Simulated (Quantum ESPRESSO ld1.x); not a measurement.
Results of a calculation; reference values are marked as such.
All-electron atom: the palladium ion Pd5+ in [Kr] 4d5. Code: ld1.x of Quantum ESPRESSO 7.5. Model: scalar-relativistic Kohn-Sham, LDA (Slater exchange, Perdew-Zunger correlation), spin-polarised, spherical densities, point nucleus; open shells are filled with parallel spins first.

Normalised radial functions P(r) = r R(r), r in bohr:

r	3d up	3d down	4d down
0.001835	0.0000	0.0000	0.0000
0.00239	0.0000	0.0000	0.0000
0.003112	0.0001	0.0001	0.0000
0.004019	0.0002	0.0002	0.0001
0.005234	0.0004	0.0004	0.0002
0.006761	0.0008	0.0008	0.0003
0.008803	0.0017	0.0017	0.0006
0.01146	0.0035	0.0035	0.0013
0.01481	0.0071	0.0071	0.0027
0.01928	0.0145	0.0145	0.0055
0.02511	0.0291	0.0291	0.0111
0.03243	0.0559	0.0559	0.0213
0.04223	0.1064	0.1064	0.0404
0.05499	0.1951	0.1951	0.0739
0.07103	0.3360	0.3360	0.1267
0.09249	0.5555	0.5555	0.2076
0.1195	0.8444	0.8444	0.3108
0.1556	1.1922	1.1922	0.4256
0.2026	1.5127	1.5128	0.5076
0.2617	1.6866	1.6870	0.4959
0.3407	1.6259	1.6269	0.3311
0.4437	1.3121	1.3131	-0.0020
0.5731	0.8702	0.8698	-0.4195
0.7463	0.4423	0.4401	-0.8026
0.9718	0.1637	0.1617	-0.9850
1.255	0.0429	0.0420	-0.9154
1.635	0.0067	0.0065	-0.6604
2.111	0.0006	0.0006	-0.3688
2.749	0.0000	0.0000	-0.1444
3.58	0.0000	0.0000	-0.0364

3d up: eigenvalue -405.65 eV, 0 radial nodes, <r> = 0.358 bohr, 90 % of the charge inside 0.567 bohr. 3d down: eigenvalue -404.56 eV, 0 radial nodes, <r> = 0.357 bohr, 90 % of the charge inside 0.566 bohr. 4d down (empty): eigenvalue -71.636 eV, 1 radial node at r = 0.443 bohr, <r> = 1.21 bohr, 90 % of the charge inside 1.84 bohr.

Run time: the calculation behind this needed 0.77 s of wall time on one thread (processor not recorded).
